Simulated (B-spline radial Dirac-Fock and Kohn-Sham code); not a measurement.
## Rn²²⁺: scattering cross sections and density moments

System: Rn²²⁺, configuration [Kr] 4d10 4f14 5s2 5p2.

Method: configuration-average Dirac-Fock orbitals. Computed with a radial finite-basis atomic code.

| Property | Result |
| --- | --- |
| Sum of ⟨r⟩ | 18.69 bohr |
| Sum of ⟨r²⟩ | 8.568 bohr² |
| Sum of ⟨1/r⟩ | 679.01 per bohr |
| Langevin diamagnetic susceptibility | -6.79 × 10⁻⁶ cm³/mol |
| Lamb shielding (α²/3)Σ⟨1/r⟩ | 12050 ppm |

Coherent scattering is the Thomson cross section weighted by f₀², without anomalous dispersion; incoherent scattering is Klein-Nishina weighted by S. The Lamb formula is the non-relativistic shielding expression. Electron correlation is left out. A dash stands where the photon energy is too low for the impulse approximation behind that column.

```
hν (keV)  coherent (b)  incoherent (b)  incoherent per electron (b)
       1          2707               –                            –
       2          2657               –                            –
       5          2350           2.431                       0.0380
      10          1680           6.433                        0.101
 17.4793         986.8           11.43                        0.179
      20         842.2           12.81                        0.200
      50         244.6           21.99                        0.344
     500         4.415           17.86                        0.279
```

Incoherent scattering overtakes coherent scattering between 50 and 500 keV.
